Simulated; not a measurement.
Here is a job for the program.
Input:
```yaml
crystal:
  periodic: [false, false, false]
  atoms:
    - {symbol: H, position_ang: [0.00000000, 0.00000000, 0.36858300]}
    - {symbol: H, position_ang: [0.00000000, 0.00000000, -0.36858300]}
basis:
  gaussian:
    orbitals: 6-31G__.json
hamiltonian:
  xc: {name: wB97M-V}
```
The basis file holds 6-31G** in the JSON format of the Basis Set Exchange.

What is the computed total energy (WB97M-V/6-31G**)?

-1.1594 Eh

Give the number of basis functions at the level WB97M-V/6-31G**.

10
